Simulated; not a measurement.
The phosphorus ion P+, configuration [He] 2s2 2p5 3s2 3p2 4p1 (not the ground configuration).

All-electron calculation, Dirac Kohn-Sham, PBEsol, spin-unpolarised, spherical densities, point nucleus; open shells are shared between the two j in proportion to 2j + 1. Program: a radial shooting solver on a logarithmic mesh with Libxc functionals.

Energy parts (eV):
part                      energy
total                  -9132.833
kinetic                 9166.385
electron-nucleus      -21410.380
Hartree                 3681.930
exchange-correlation    -570.768

Orbitals (lengths in bohr, moments of r in powers of bohr):
orbital      occ.  eigenvalue (eV)    <r^2>   <1/r>  small-component weight
1s1/2           2        -2131.862  0.01446   14.64                2.83e-03
2s1/2           2        -212.1995   0.3060   2.895                4.39e-04
2p1/2     1.66667        -165.1482   0.2697   2.807                4.19e-04
2p3/2     3.33333        -164.1620   0.2719   2.790                4.17e-04
3s1/2           2         -32.1707    3.092  0.8418                7.94e-05
3p1/2    0.666667         -21.9575    3.862  0.7446                6.53e-05
3p3/2     1.33333         -21.8612    3.884  0.7419                6.50e-05
3d3/2           0          -8.3347    7.909  0.5077                3.22e-05
3d5/2           0          -8.3303    7.917  0.5074                3.22e-05
4s1/2           0          -7.5545    23.35  0.2879                1.49e-05
4p1/2    0.333333          -5.5580    31.78  0.2442                1.15e-05
4p3/2    0.666667          -5.5458    31.89  0.2437                1.15e-05

The highest occupied level is 4p3/2 at -5.546 eV. The configuration is held as typed, so some empty levels lie below it. The density falls to 0.001 e/bohr^3 at r = 4.56 bohr. Summed over all electrons, <r^2> = 47.79 bohr^2, which gives a Langevin (diamagnetic) susceptibility term of -37.9 x 10^-6 cm^3/mol.

The run behind this took 0.1 s (wall time) on one thread (processor not recorded).
